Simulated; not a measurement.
trans-[Ni(H2O)2(en)2]2+ (C4H20N4NiO2²⁺): single points at one geometry.

```yaml
crystal:
  periodic: [false, false, false]
  atoms:
    - {symbol: C, position_ang: [2.473995, 1.516824, -0.405256]}
    - {symbol: C, position_ang: [1.528260, 2.486107, 0.275527]}
    - {symbol: C, position_ang: [-2.486980, -1.527167, -0.273584]}
    - {symbol: C, position_ang: [-1.516361, -2.475437, 0.401793]}
    - {symbol: N, position_ang: [2.104184, 0.134443, -0.010796]}
    - {symbol: N, position_ang: [0.133218, 2.104057, -0.058043]}
    - {symbol: N, position_ang: [-2.104044, -0.133362, 0.063992]}
    - {symbol: N, position_ang: [-0.134703, -2.104525, 0.005744]}
    - {symbol: Ni, position_ang: [-0.000050, -0.000164, 0.000258]}
    - {symbol: O, position_ang: [0.039690, 0.031870, 2.160232]}
    - {symbol: O, position_ang: [-0.037514, -0.033280, -2.159868]}
    - {symbol: H, position_ang: [-0.145552, 0.784748, 2.743946]}
    - {symbol: H, position_ang: [0.248931, -0.701062, 2.760394]}
    - {symbol: H, position_ang: [-0.791458, 0.155050, -2.740877]}
    - {symbol: H, position_ang: [0.693944, -0.240614, -2.762293]}
    - {symbol: H, position_ang: [2.421960, -0.028609, 0.950645]}
    - {symbol: H, position_ang: [2.633028, -0.537859, -0.574328]}
    - {symbol: H, position_ang: [3.520152, 1.756651, -0.154644]}
    - {symbol: H, position_ang: [2.377127, 1.598018, -1.500689]}
    - {symbol: H, position_ang: [1.647160, 2.427024, 1.370227]}
    - {symbol: H, position_ang: [1.758848, 3.522863, -0.019041]}
    - {symbol: H, position_ang: [-0.063887, 2.391255, -1.022647]}
    - {symbol: H, position_ang: [-0.519315, 2.650343, 0.511991]}
    - {symbol: H, position_ang: [-2.388249, 0.060169, 1.030201]}
    - {symbol: H, position_ang: [-2.652049, 0.521268, -0.501970]}
    - {symbol: H, position_ang: [-3.523142, -1.758661, 0.022359]}
    - {symbol: H, position_ang: [-2.430178, -1.642223, -1.368807]}
    - {symbol: H, position_ang: [-1.595264, -2.382427, 1.497732]}
    - {symbol: H, position_ang: [-1.756874, -3.520685, 0.148079]}
    - {symbol: H, position_ang: [0.026446, -2.419725, -0.956849]}
    - {symbol: H, position_ang: [0.538678, -2.634892, 0.566551]}
basis:
  gaussian: {orbitals: STO-3G}
total_charge: 2
magnetization: {spin_polarized: true, initial_magnetization: 2}
hamiltonian: {xc: hf}
scf: {omitted_lower_state_checks: [starts]}
output: {orbitals: {seedname: orbitals}}
```

The file start.molden holds the orbitals of an earlier run on this structure, at another level or in another basis.

```sh
$ dft run in.yaml --threads 2 --pin off --events-out ev --progress --plain --max-ram 20480MiB --backend cuda --devices 0, --max-vram 18GiB
```

Output, abridged:

```
Functional definition: HF
1182 factors; integrals over basis functions are off by at most 3.3e-4 eV
mean field evaluation 1: about -54788.9289 eV, gradient 3.0e1 eV
mean field evaluation 2: about -54789.6951 eV, gradient 3.0e1 eV
mean field evaluation 4: about -54797.9937 eV, gradient 6.9e0 eV
mean field evaluation 8: about -54799.5246 eV, gradient 2.1e-1 eV
mean field evaluation 16: about -54800.0190 eV, gradient 2.5e-1 eV
mean field -54800.07340432 eV, -2013.8655527849 hartree, gradient 9.8e-6 eV, S^2 2.985925; 0 other end points of the search recorded, 0 dependent functions left out
reference -54800.07340432 eV, -2013.8655527849 hartree; 58, 56 occupied and 30, 32 virtual orbitals, 1182 factors
Total energy: -54800.07340432 eV, -2013.8655527849 hartree
Checks for a lower state left out: starts
```

Hardware: 2 threads of AMD EPYC 7R13 on a shared host and a share (18 GiB) of an NVIDIA H100 80GB HBM3. Wall time 1.5 s, peak host memory 0.77 GiB.

First input, but with `gaussian: {orbitals: def2-TZVP, fitting: {mean_field: def2-universal-jkfit}, initial_orbitals: start.molden}`, `hamiltonian: {xc: pbe, dispersion: d4}`, `output: {forces: true, orbitals: {seedname: orbitals}}` (abridged; 3.7 s):

```
Functional definition: PBE
mean field -55542.87361108 eV, -2041.1629568951 hartree, gradient 2.5e-5 eV, S^2 2.002554
Total energy: -55543.69827521 eV, -2041.1932627432 hartree
Atom 0 force     0.159785     0.170939    -0.151662 eV/Å
Atom 1 force     0.176254     0.164682     0.141494 eV/Å
Atom 2 force    -0.164645    -0.176426    -0.142406 eV/Å
Atom 3 force    -0.170837    -0.159765     0.152852 eV/Å
Atom 4 force     0.124118    -0.100363     0.060933 eV/Å
Atom 5 force    -0.101104     0.116250    -0.065716 eV/Å
Atom 6 force    -0.114826     0.100489     0.066951 eV/Å
Atom 7 force     0.099096    -0.122926    -0.061714 eV/Å
Atom 8 force     0.001460    -0.000391    -0.000443 eV/Å
Atom 9 force    -0.003892     0.016561     0.126047 eV/Å
Atom 10 force    -0.014136     0.003185    -0.114834 eV/Å
Atom 11 force    -0.043032     0.198855     0.067747 eV/Å
Atom 12 force     0.047691    -0.212116     0.082615 eV/Å
Atom 13 force    -0.205665     0.044646    -0.073677 eV/Å
Atom 14 force     0.214943    -0.048839    -0.087438 eV/Å
Atom 15 force    -0.032175     0.005669     0.056450 eV/Å
Atom 16 force    -0.031218    -0.030646    -0.066796 eV/Å
Atom 17 force    -0.061396    -0.020402     0.003379 eV/Å
Atom 18 force     0.013719    -0.004966     0.069837 eV/Å
Atom 19 force    -0.006728     0.011143    -0.070517 eV/Å
Atom 20 force    -0.020828    -0.062061    -0.000006 eV/Å
Atom 21 force     0.002404    -0.031353    -0.057591 eV/Å
Atom 22 force    -0.029839    -0.028440     0.067361 eV/Å
Atom 23 force     0.031024    -0.002522     0.057783 eV/Å
Atom 24 force     0.028389     0.029984    -0.067514 eV/Å
Atom 25 force     0.062103     0.020677     0.000145 eV/Å
Atom 26 force    -0.011340     0.006414     0.070262 eV/Å
Atom 27 force     0.005124    -0.013207    -0.069795 eV/Å
Atom 28 force     0.020260     0.061480    -0.003483 eV/Å
Atom 29 force    -0.005242     0.032471    -0.056959 eV/Å
Atom 30 force     0.030532     0.030980     0.066692 eV/Å
Dipole moment:     0.000494     0.000221     0.000329 e Å
Checks for a lower state left out: starts
```

First input, but with `gaussian: {orbitals: def2-TZVP, initial_orbitals: start.molden}`, `correlation: {method: mp2}` and without the key `hamiltonian` (abridged; 3.7 s):

```
Functional definition: HF
mean field -55439.71445465 eV, -2037.3719278204 hartree, gradient 3.0e-6 eV, S^2 2.005771
15 core orbitals not correlated: weight in the atoms' cores, before any rotation towards them, 1.000 or more for the frozen orbitals, at most 0.000 for the correlated occupied ones
second order -69.78429807 eV of doubles, -0.00000000 eV of singles
Total energy: -55509.49875272 eV, -2039.9364534728 hartree
Checks for a lower state left out: starts
```

First input, but with `gaussian: {orbitals: def2-TZVP, fitting: {mean_field: def2-universal-jkfit}, initial_orbitals: start.molden}`, `hamiltonian: {xc: pbe0, dispersion: d4}` (abridged; 3.4 s):

```
Functional definition: PBE0
mean field -55544.41992857 eV, -2041.2197830148 hartree, gradient 2.5e-5 eV, S^2 2.003774
Total energy: -55545.12978887 eV, -2041.2458698998 hartree
Checks for a lower state left out: starts
```

Geometry: r2SCAN-D4/def2-SVP.

Correlated methods freeze 15 core orbitals; core or outer-core shells of Ni are correlated, in sets that lack core-valence functions. Single mean-field runs in def2-TZVP are fitted with def2-universal-jkfit. At HF/STO-3G the charge 2 triplet is spin-contaminated (final ⟨S²⟩ up to 2.99, 2.00 for a pure state).
